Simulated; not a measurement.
All-electron atom: the californium ion Cf85+ in [Ne] 3s2 3p1.

Method: scalar-relativistic Kohn-Sham, r2SCAN, spin-polarised, spherical densities, finite nucleus; open shells are filled with parallel spins first (spin-orbit coupling, left out, can overturn this in heavy ions); meta-GGA in the generalised Kohn-Sham scheme; Fermi nuclear charge, rms radius 5.84 fm (estimated from 0.836 A^(1/3) + 0.57 fm); computed with a radial shooting solver on a logarithmic mesh with Libxc functionals.

Energy parts (Ry):
total: -45000.3744
kinetic: 57950.6724
electron-nucleus: -105463.5134
Hartree: 2952.7921
exchange-correlation: -440.3256

Orbitals (lengths in bohr, moments of r in powers of bohr; r(90%) holds 90 % of the orbital's charge):
orbital  occ.  eigenvalue (Ry)       <r^4>  r(90%)      <r>
1s up       1        -10609.19   1.385e-07  0.0231  0.01239
1s down     1        -10608.53   1.385e-07  0.0231  0.01239
2s up       1        -2524.573  0.00001744  0.0805  0.05143
2s down     1        -2524.269  0.00001742  0.0804  0.05143
2p up       3        -2164.941  0.00001660  0.0795  0.04862
2p down     3        -2164.392  0.00001658  0.0795  0.04862
3s up       1        -1021.956   0.0004816   0.184   0.1257
3s down     1        -1019.701   0.0004822   0.184   0.1257
3p up       1        -918.3357   0.0005504   0.190   0.1282
3p down     0        -916.1487   0.0005511   0.190   0.1282

The highest occupied level is 3p up at -12494.6 eV. Spin moment in Bohr magnetons: 1. For comparison, the ionisation energy in NIST's Atomic Spectra Database is 13660 eV (theoretical). In exact Kohn-Sham theory the highest level is minus the ionisation energy, but local and semilocal functionals leave it too shallow, through self-interaction and a potential that decays too fast; potentials with the right tail come closer.

Timing: the run behind this took 0.09 s of wall time on one thread (processor not recorded).
